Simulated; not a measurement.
trans-[CoCl2(en)2]+ (C₄H₁₆Cl₂CoN₄⁺). Charge 1, multiplicity 5. Geometry r2SCAN-D4/def2-SVP; atoms count from 1.

```xyz
27

Co   -0.0013   -0.0002   -0.0007
Cl   -1.0364    1.1104    1.6680
Cl    1.0336   -1.1107   -1.6695
N    -1.4772   -1.5771    0.1031
C    -0.8524   -2.7274    0.7868
C    -0.0262   -2.2231    1.9587
N     0.9737   -1.2543    1.4664
H    -2.2775   -1.2294    0.6394
H    -1.8221   -1.8555   -0.8183
H    -1.6008   -3.4585    1.1359
H    -0.2035   -3.2342    0.0547
H    -0.6714   -1.6950    2.6790
H     0.4426   -3.0710    2.4859
H     1.7501   -1.7387    1.0064
H     1.3632   -0.7181    2.2450
N     1.4960    1.5542   -0.1341
C     1.1910    2.3646   -1.3304
C    -0.3104    2.5862   -1.4140
N    -0.9936    1.2771   -1.4359
H     1.4388    2.1258    0.7137
H     2.4462    1.1806   -0.1902
H     1.7182    3.3333   -1.3203
H     1.5413    1.8007   -2.2098
H    -0.6645    3.1289   -0.5229
H    -0.5559    3.1966   -2.2992
H    -0.9113    0.8422   -2.3595
H    -1.9901    1.3926   -1.2381
```

Single mean-field runs in def2-TZVP are fitted with def2-universal-jkfit. The name describes the singlet; other states may take another shape. At PBE0-D4/def2-TZVP a singlet of charge 1 lies 0.96 eV below the quintet, each at its own geometry.

(1) Estimate the Mulliken populations from the PBE0/def2-TZVP orbitals of the program.

(2) Where does the spin sit?

(3) And the Mayer bond orders between heavy atoms (over 0.3)?

## Answers

(1) 
```
atom  charge (e)  spin (α − β)  d electrons
 Co1        0.32          3.01         7.28
 Cl2       -0.35          0.29            –
 Cl3       -0.35          0.29            –
  N4       -0.36          0.10            –
  C5       -0.20          0.00            –
  C6       -0.20          0.00            –
  N7       -0.36          0.10            –
  H8        0.28          0.00            –
  H9        0.28          0.00            –
 H10        0.17          0.00            –
 H11        0.18          0.00            –
 H12        0.18          0.00            –
 H13        0.17          0.00            –
 H14        0.28          0.00            –
 H15        0.28          0.00            –
 N16       -0.36          0.10            –
 C17       -0.20          0.00            –
 C18       -0.20          0.00            –
 N19       -0.36          0.10            –
 H20        0.28          0.00            –
 H21        0.28          0.00            –
 H22        0.17          0.00            –
 H23        0.18          0.00            –
 H24        0.18          0.00            –
 H25        0.17          0.00            –
 H26        0.28          0.00            –
 H27        0.28          0.00            –
```
Mulliken values depend strongly on the basis.

(2) Summed by element: Co 3.01, Cl 0.58, N 0.39, C 0.00, H 0.01, of 4 unpaired in all. Largest on single atoms: Co1 3.01, Cl2 0.29, Cl3 0.29.

(3) Co1–Cl2 0.99 (2.26 Å); Co1–Cl3 0.99 (2.26 Å); Co1–N4 0.48 (2.16 Å); Co1–N7 0.48 (2.16 Å); Co1–N16 0.48 (2.16 Å); Co1–N19 0.48 (2.16 Å); N4–C5 0.95 (1.48 Å); C5–C6 1.01 (1.52 Å); C6–N7 0.95 (1.48 Å); N16–C17 0.95 (1.48 Å); C17–C18 1.01 (1.52 Å); C18–N19 0.95 (1.48 Å).
